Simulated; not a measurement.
`C[BH][SnH2][GaH2]` + ethanol → `CBCO` + `[CH3][SnH2][GaH2]`  (formal exchange of groups at a B–Sn bond)

Gas-phase electronic energies from the program, PBE0-D4/def2-TZVP geometries. CCSD(T)/CBS adds triple-zeta CCSD(T) − MP2 to the extrapolated MP2 energy (def2 sets, frozen cores). Functionals use def2-TZVPP. Elements past krypton have def2 core potentials. For Ga, Sn outer-core shells are correlated without core-valence functions, which leaves a few kJ/mol of doubt a bond. Scalar relativity is left out up to krypton. Each species was taken in one conformer, which may not be the lowest.

| level | ΔE (kJ/mol) |
| --- | --- |
| ωB97X-V | -19.3 |
| CAM-B3LYP | -21.7 |

Problem. What does CCSD(T)/CBS give? (Best estimate.)

Solution. The program gave: -15.8 kJ/mol. The listed levels differ from it by -3.5, -5.9 kJ/mol.

Largest T1 diagnostic among the species: 0.014.

At CCSD(T), def2-SVP lies +13.4 kJ/mol from the extrapolated value and def2-TZVPP +0.9 kJ/mol. Leaving LDA and LC-ωPBE aside and taking each functional with its dispersion term where it has one, the values, not all of them listed here, spread over 7.5 kJ/mol, from ωB97M-V to revPBE-D4.

CCSD(T)/CBS has its own doubt, a few kJ/mol and more with outer-core shells, so smaller differences from it don't rank the levels.

Wall times of runs on species here: PBE0-D4/def2-TZVP vibrational analysis (4 runs), 63 s to 4.2 min each. They ran on 2 threads of various AMD EPYC and Arm Neoverse processors (where recorded), plus one NVIDIA H100 GPU for one of the runs. Some shared hosts and GPUs; development build.
